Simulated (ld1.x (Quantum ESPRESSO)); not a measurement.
# Logarithmic derivatives: Pu, ultrasoft

ld1.x (Quantum ESPRESSO) 7.5 input, shortened:

```
&input
   title='Pu', zed=94., rel=1, dft='PBESOL', iswitch=3,
   config='[Rn] 5f6 6d0 7s2 7p0'
 /
 &inputp
   pseudotype=3, tm=.true., lloc=-2, rcloc=2.05,
   nlcc=.true.,
   which_augfun='PSQ', rmatch_augfun_nc=.true.
 /
8
6S  1  0   2.00   0.00  2.15  2.75  0.0
7S  2  0   2.00   0.00  2.15  2.75  0.0
6P  2  1   6.00   0.00  2.30  2.45  0.0
7P  3  1   0.00   0.00  2.30  2.45  0.0
6D  3  2   0.00   0.00  2.80  3.30  0.0
6D  3  2   0.00   0.20  2.80  3.30  0.0
5F  4  3   6.00   0.00  1.80  1.95  0.0
5F  4  3   0.00   0.30  1.80  1.95  0.0
 &test
   configts(1)='5f6 6s2 6p6 6d0 7s2 7p0'
 /
```

The phase is arctan(r·u′/u) with u = r·R(r), unwrapped; energies in Ry, scanned from -6 to 5 Ry. A pole is an energy at which the radial function vanishes at the test radius. The pseudo phase is shifted by a multiple of π to meet the all-electron one at the reference energy, and phase errors are pseudo minus all-electron; the curves can meet again beyond the range given. Levels narrower than the energy grid can be missing from the lists of poles. n/a: not evaluated, since a narrow level or a reset projector energy made the automatic matching unsafe.

```csv
channel,radius (bohr),reference energy (Ry),"poles, all-electron","poles, pseudo",unbroken range about the reference energy with phases within 0.05 rad,phase error 1 Ry above the reference energy (rad)
s,3.58,-0.29,1.05,"1.02, 4.30",n/a,n/a
p,3.58,-0.07,"-1.58, 2.31","-1.58, 2.33",below 4.3,+0.001
d,3.58,-0.10,"0.44, 4.31","0.44, 3.76",below 1.8,-0.001
f,3.58,-0.15,"-0.10, 2.71","-0.10, 2.71",below 4.5,-0.000
```

Phases in the f channel:

| E (Ry) | all-electron | pseudo |
| --- | --- | --- |
| -6.00 | 1.461 | 1.461 |
| -5.74 | 1.458 | 1.458 |
| -5.48 | 1.456 | 1.456 |
| -5.22 | 1.453 | 1.453 |
| -4.96 | 1.450 | 1.450 |
| -4.70 | 1.447 | 1.447 |
| -4.44 | 1.444 | 1.444 |
| -4.18 | 1.441 | 1.441 |
| -3.92 | 1.437 | 1.437 |
| -3.66 | 1.433 | 1.433 |
| -3.40 | 1.428 | 1.428 |
| -3.14 | 1.423 | 1.423 |
| -2.88 | 1.417 | 1.417 |
| -2.62 | 1.411 | 1.411 |
| -2.36 | 1.404 | 1.404 |
| -2.10 | 1.395 | 1.395 |
| -1.84 | 1.385 | 1.385 |
| -1.58 | 1.374 | 1.374 |
| -1.32 | 1.359 | 1.359 |
| -1.06 | 1.341 | 1.341 |
| -0.80 | 1.315 | 1.315 |
| -0.54 | 1.272 | 1.272 |
| -0.28 | 1.118 | 1.118 |
| -0.02 | -1.747 | -1.747 |
| 0.24 | -1.887 | -1.887 |
| 0.50 | -1.997 | -1.997 |
| 0.76 | -2.182 | -2.182 |
| 1.02 | -2.614 | -2.614 |
| 1.28 | -3.546 | -3.546 |
| 1.54 | -4.189 | -4.189 |
| 1.80 | -4.441 | -4.441 |
| 2.06 | -4.563 | -4.563 |
| 2.32 | -4.637 | -4.637 |
| 2.58 | -4.690 | -4.690 |
| 2.84 | -4.733 | -4.732 |
| 3.10 | -4.772 | -4.771 |
| 3.36 | -4.812 | -4.811 |
| 3.62 | -4.859 | -4.858 |
| 3.88 | -4.925 | -4.922 |
| 4.14 | -5.033 | -5.027 |
| 4.40 | -5.271 | -5.251 |
| 4.66 | -6.035 | -5.951 |
| 4.92 | -7.125 | -7.069 |

The run behind this took 2.9 s of wall time on one thread (processor not recorded).
